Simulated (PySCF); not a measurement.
Pr(Cp)I2 at several levels of theory

Computed with PySCF 2.14.0 (density fitting, no spin-orbit coupling) at the geometry relaxed with PBE0:

```xyz
13
Pr(Cp)I2 (singlet in the valence; each metal's 4f electrons, 2 of them, lie in its core potential, out of spins and levels)
Pr   -0.0007    0.0087    0.6301
C     1.1678    0.3115    3.0824
C     0.0638    1.2022    3.0732
C    -1.1286    0.4319    3.0831
C    -0.7615   -0.9329    3.0712
C     0.6587   -1.0074    3.0688
H     2.2216    0.5910    3.0938
H     0.1218    2.2920    3.1101
H    -2.1475    0.8200    3.0972
H    -1.4513   -1.7783    3.0908
H     1.2556   -1.9209    3.0898
I     2.6316   -0.0064   -0.7587
I    -2.6311   -0.0115   -0.7621
```

| level | basis | state | HOMO (eV) | gap (eV) | charge on Pr1 (e) | population of f-type functions on Pr1 (polarisation alone where 4f lies in the core) | dipole about the centre of mass (D) | largest force component (eV/Å) |
| --- | --- | --- | --- | --- | --- | --- | --- | --- |
| PBE0 | Pr lcecp-1-SVP with ECP48, C def2-SVP, H def2-SVP, I def2-SVP with ECP28 | singlet | -7.08 | 4.56 | 0.95 | 0.05 | 3.77 | 0.01 |
| B3LYP | the same | singlet | -6.78 | 4.03 | 0.84 | 0.05 | 3.68 | 0.27 |
| BLYP | the same | singlet | -5.76 | 2.64 | 0.69 | 0.05 | 3.47 | 0.54 |

In the lcecp rows the 4f levels are missing from HOMO and gap, and the state counts the valence alone.

Charges are Mulliken's, which hang on the basis. The relaxation used the grid (50, 194), these runs (75, 302) or, all-electron (x2c bases, spin-free X2C Hamiltonian), (99, 590).

What does PBE0 with Pr lcecp-1-TZVP with ECP48, C def2-TZVP, H def2-TZVP, I def2-TZVP with ECP28 give here?

state singlet, HOMO (eV) -7.08, gap (eV) 4.61, charge on Pr1 (e) 1.26, population of f-type functions on Pr1 (polarisation alone where 4f lies in the core) 0.06, dipole about the centre of mass (D) 3.73, largest force component (eV/Å) 0.34. Time: 110 s on 4 threads of Intel(R) Xeon(R) Processor @ 2.50GHz (Skylake/Cascade Lake), on a shared host, from free ions and atoms.

In the first row's basis the gap widens with exact exchange: 2.6 eV for BLYP (none); 4.0 to 4.6 eV for B3LYP, PBE0 (a fixed share).

No frequency check is given that shows the relaxed geometry to be a minimum. An lcecp potential fixes the number of 4f electrons, so in runs with it no electron can move into or out of that shell.
